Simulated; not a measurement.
The numbers below are computed, except where a source is named.
Species: the cerium ion Ce+. Configuration: [Kr] 4d10 4f1 5s2 5p5.75 5d2.25 (fractional occupations, a model configuration).

Code: a radial shooting solver on a logarithmic mesh with Libxc functionals. Model: Dirac Kohn-Sham, LDA (Slater exchange, VWN5 correlation), spin-unpolarised, spherical densities, finite nucleus; open shells fill j = l - 1/2 first; Fermi nuclear charge, rms radius 4.8771 fm.

Energy parts (hartree):
| part | energy |
|---|---|
| total | -8857.8123 |
| kinetic | 9499.8581 |
| electron-nucleus | -21571.7433 |
| Hartree | 3417.4190 |
| exchange-correlation | -203.3461 |

Orbitals (lengths in bohr, moments of r in powers of bohr; r(90%) holds 90 % of the orbital's charge):
orbital,occ.,eigenvalue (hartree),<1/r>,r(90%),<r^2>,<r^4>
1s1/2,2,-1477.121,63.28,0.0443,0.0008221,1.781e-06
2s1/2,2,-236.5910,14.92,0.163,0.01302,0.0002930
2p1/2,2,-223.5006,14.91,0.145,0.009541,0.0001841
2p3/2,4,-207.1094,13.51,0.153,0.01080,0.0002295
3s1/2,2,-51.05613,5.381,0.410,0.08887,0.01198
3p1/2,2,-45.49718,5.298,0.403,0.08369,0.01113
3p3/2,4,-42.27790,4.947,0.420,0.09125,0.01316
3d3/2,4,-32.51542,4.815,0.394,0.07466,0.01006
3d5/2,6,-31.82333,4.726,0.399,0.07681,0.01060
4s1/2,2,-10.44621,2.236,0.917,0.4591,0.3070
4p1/2,2,-8.38132,2.133,0.956,0.4901,0.3598
4p3/2,4,-7.68482,2.016,0.995,0.5320,0.4237
4d3/2,4,-4.28743,1.798,1.11,0.6339,0.6544
4d5/2,6,-4.16545,1.769,1.13,0.6506,0.6896
5s1/2,2,-1.65420,0.8793,2.18,2.590,9.912
5p1/2,2,-1.08875,0.7745,2.50,3.305,16.83
5p3/2,3.75,-0.98648,0.7319,2.62,3.645,20.54
4f5/2,1,-0.37425,1.216,1.90,1.596,7.464
4f7/2,0,-0.36197,1.205,1.92,1.636,7.925
6s1/2,0,-0.29177,0.3141,5.81,18.17,488.9
5d3/2,2.25,-0.28301,0.4676,4.35,9.161,153.0
5d5/2,0,-0.27516,0.4582,4.43,9.514,164.9
6p1/2,0,-0.18974,0.2548,7.17,27.38,1128
6p3/2,0,-0.17911,0.2442,7.46,29.71,1323
6d3/2,0,-0.07073,0.1484,13.0,88.31,12140
6d5/2,0,-0.06980,0.1468,13.2,90.52,12750
5f5/2,0,-0.03849,0.09796,19.1,178.3,54220
5f7/2,0,-0.03846,0.09787,19.2,178.8,54480

The highest occupied level is 5d3/2 at -7.701 eV. The configuration is held as typed, so some empty levels lie below it. The density falls to 0.001 e/bohr^3 at r = 4.41 bohr. Summed over all electrons, <r^2> = 59.69 bohr^2, which gives a Langevin (diamagnetic) susceptibility term of -47.3 x 10^-6 cm^3/mol.

The run behind this took 0.14 s of wall time on one thread (processor not recorded).
